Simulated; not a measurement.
Saddle point of CH$_{8}$ClF$_{3}$OSi$_{2}$, closed shell (CH₆F₂OSi₂ ([CH3][Si]([F])([F])[O][SiH3]) + HCl + HF → CH₃ClF₂Si ([CH3][Si]([F])([F])[Cl]) + SiH₄O ([OH][SiH3]) + HF (still joined by a long Si–O bond); bonds formed: Si1–Cl8, O2–H9, H7–F10; bonds broken: H7–Cl8, H9–F10; bonds weakened to dative contacts: Si1–O2), PBE0-D4/def2-TZVP structure:

```xyz
16
angstrom
Si -0.4985 0.7285 0.5534
O 0.5199 -0.0190 -0.6283
Si 0.1977 0.0494 -2.3189
F -1.5478 1.1655 -0.6120
F 0.0153 2.1634 0.9636
C -1.5478 -0.3001 1.6563
H 2.2465 -0.7293 1.0576
Cl 1.4313 -0.0164 2.2141
H 1.4666 -0.5353 -0.3634
F 2.4961 -1.0830 0.0435
H 0.1708 1.4574 -2.7510
H 1.3665 -0.6668 -2.8743
H -1.0548 -0.6767 -2.5953
H -1.2214 -1.3401 1.6270
H -1.4505 0.0373 2.6885
H -2.5900 -0.2349 1.3392
```

Energies are electronic, without zero-point energy. Barriers and step energies count from the start structure reached by relaxing down the imaginary mode; all methods use the PBE0-D4 structures, on which another method's saddle can fall below an end. Program: an electronic-structure code. Basis: def2-TZVPP, with def2-QZVPP for the basis limit. Cores are frozen in the correlated methods. B3LYP uses VWN-RPA correlation. Extrapolation: Hartree–Fock as exp(−7.88 √X), correlation as X^−2.97.

```csv
method,barrier (eV),step energy (eV)
SPW92,0.193,0.239
PBE-D4,0.700,0.659
BLYP-D4,0.909,0.879
r2SCAN-D4,0.763,0.708
B97M-V,?,0.846
PBE0-D4,0.834,0.719
B3LYP-D4,0.990,0.901
r2SCAN0-D4,0.861,0.746
BHLYP-D4,1.137,0.959
CAM-B3LYP-D4,0.969,0.869
wB97X-V,0.963,0.810
wB97M-V,0.912,0.740
B2PLYP,1.042,0.919
PBE-QIDH,0.934,0.771
RPA on PBE,1.090,0.954
HF,?,1.383
MP2,?,0.855
CCSD,1.198,0.996
CCSD(T),1.083,0.912
```

Task: Fill in the withheld barriers. (An estimate is asked for; the value comes from the calculation.)

Result: By the calculation: HF 1.706; B97M-V 1.041; MP2 0.995 eV. Each is the energy of the saddle less that of the start structure, by the same method.

For comparison, the barrier by CCSD(T) at an estimated basis limit (MP2 extrapolated from triple and quadruple zeta, plus CCSD(T) − MP2 in triple zeta) is 1.030 eV.

The T1 diagnostic stays at or below 0.012.

Labels in which every atom is bracketed show which atoms are joined, not bond orders.

For scale, one of the runs: CCSD(T)/def2-TZVPP, 393 basis functions, launched by `dft run in.yaml --threads 4 --pin off --events-out ev --progress --plain --max-ram 66560MiB --backend cuda --devices 0, --max-vram 37GiB`. The run took 42 s on 4 CPU threads of an AMD EPYC 7R13 and a share of one NVIDIA H100 (shared host), with 1.7 GiB of host memory at its peak.
